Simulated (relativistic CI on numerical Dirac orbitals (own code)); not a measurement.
# Bh XCI: sensitivity of the levels to the model

Base calculation: Dirac-Coulomb-Breit CI, KLI orbitals optimised for each configuration, a model potential for QED, unscaled Slater integrals.

Configurations in the expansion (outside the closed core [Ne]): 3s²3p⁵, 3s²3p⁴3d, 3s3p⁶, 3s3p⁵3d, 3s3p⁴3d², 3p⁶3d, 3s²3p⁴4s, 3s²3p³3d4p, 3s²3p⁴4p, 3s3p⁴3d4s, 3p⁶4s, 3s²3p⁴4d, 3s²3p⁴4f, 3p⁶4p, 3s3p⁵4s, 3s3p⁵4p, 3p⁵3d4p, 3s3p⁵4d, 3s²3p⁴5s, 3s3p⁵4f, 3s²3p³4s4p, 3s²3p⁴5p, 3s²3p⁴5d, 3s²3p⁴5f, 3s²3p⁴5g, 3s3p⁴4s², 3s²3p⁴6s, 3s3p⁵5s, 3s²3p³3d², 3s²3p²3d³, 3s3p³3d³, 3s²3p²3d²4s, 3s²3p²3d²4p, 3s²3p²3d²4d, 3p⁵3d², 3p⁴3d³, 3p⁴3d²4s, 3p⁴3d²4p, 3p⁴3d²4d, 3s²3p³3d4s, 3s3p³3d²4s, 3s²3p²3d4s², 3s²3p²3d4s4p, 3s²3p²3d4s4d, 3p⁵3d4s, 3p⁴3d4s², 3p⁴3d4s4p, 3p⁴3d4s4d, 3s²3p³4s², 3s3p³3d4s², 3s²3p²4s²4p, 3s²3p²4s²4d, 3s²3p³4p², 3s²3p²3d4p², 3s3p³3d4p², 3s²3p²4s4p², 3s²3p²4p³, 3s²3p²4p²4d. Double excitations out of closed p, d and f shells are left out; levels of such configurations are missing from the list, as are those of other unlisted configurations, and high levels can miss mixing partners. These lack a partner that the ground configuration has and come out too high: 3s²3p⁴4f, 3s3p⁵4p, 3s3p⁵4d, 3s²3p⁴5s, 3s3p⁵4f.

Variants: (1) QED terms removed; (2) only the first 3 configurations. Shifts of the energy above 3s²3p⁵ ²P°3/2, in eV, for the lowest level and the first level of each name with at least 55 % of one term (blank where a level changes its place among those of its configuration and J or its character, or is not in the variant):

| Level | Base | Δ(1) | Δ(2) |
| --- | --- | --- | --- |
| 3s²3p⁵ ²P°3/2 | 0.00 | 0.00 | 0.00 |
| 3s²3p⁴3d ⁴F9/2 | 818.45 | +4.08 | -3.66 |
| 3s²3p⁴3d ²P1/2 | 835.74 | +4.10 | -2.57 |
| 3s²3p⁴3d ²D5/2 | 867.09 | +4.11 | -2.91 |
| 3s²3p⁵ ²P°1/2 | 2272.80 | +0.56 | +2.88 |

At this charge energies of transitions that change n are usually good to better than 1 %, and those within a shell (Δn = 0) to a few per cent.

Ionisation energy from the two ground configurations alone: base 14098.2 eV; QED terms removed 14102.6 eV. The NIST ASD value (theoretical) is 14100 eV.

LS names give the leading component of a level, which can be under half, so a name can repeat, a term be missing and a line seem to break the LS rules.

Cost: 3 timed runs behind this took 0.07 to 14 s of wall time each, on one thread of Arm Neoverse V2. The hosts were shared, so the times are rough.
